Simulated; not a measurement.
Results of a calculation; reference values are marked as such.
All-electron atom: Bk41+ in [Kr] 4d10 4f10. Level of theory: scalar-relativistic Kohn-Sham, r2SCAN, spin-unpolarised, spherical densities, finite nucleus; meta-GGA in the generalised Kohn-Sham scheme; Fermi nuclear charge, rms radius 5.82 fm (estimated from 0.836 A^(1/3) + 0.57 fm) (a radial shooting solver on a logarithmic mesh with Libxc functionals).

Unscreened Slater integrals over Kohn-Sham orbitals (cm^-1). Empty in this configuration: 5s.

F0(4f,4f): 671960
F2(4f,4f): 356570
F4(4f,4f): 232850
F6(4f,4f): 170420
F0(4f,4d): 643640
F2(4f,4d): 321410
F4(4f,4d): 208860
G1(4f,4d): 335050
G3(4f,4d): 229470
G5(4f,4d): 168090
F0(4f,4p): 649110
F2(4f,4p): 328790
G2(4f,4p): 265810
G4(4f,4p): 193770
F0(4f,4s): 674290
G3(4f,4s): 244590
F0(4f,5s): 446340
G3(4f,5s): 49925
F0(4d,4d): 628800
F2(4d,4d): 321060
F4(4d,4d): 218060
F0(4d,4p): 633090
F2(4d,4p): 325030
G1(4d,4p): 407130
G3(4d,4p): 259570
F0(4d,4s): 654260
G2(4d,4s): 325900
F0(4d,5s): 441350
G2(4d,5s): 54058
F0(4p,4p): 639000
F2(4p,4p): 333100
F0(4p,4s): 660310
G1(4p,4s): 440360
F0(4p,5s): 442960
G1(4p,5s): 45806
F0(4s,4s): 684990
F0(4s,5s): 449390
G0(4s,5s): 32584
F0(5s,5s): 372900

Derived for the open shells (J is the average intra-shell exchange parameter used in DFT+U). 4f: F4/F2 = 0.653, F6/F2 = 0.478, J = (286 F2 + 195 F4 + 250 F6)/6435 = 29520 cm^-1.

The calculation behind this needed 0.16 s (wall time) on one thread (processor not recorded).
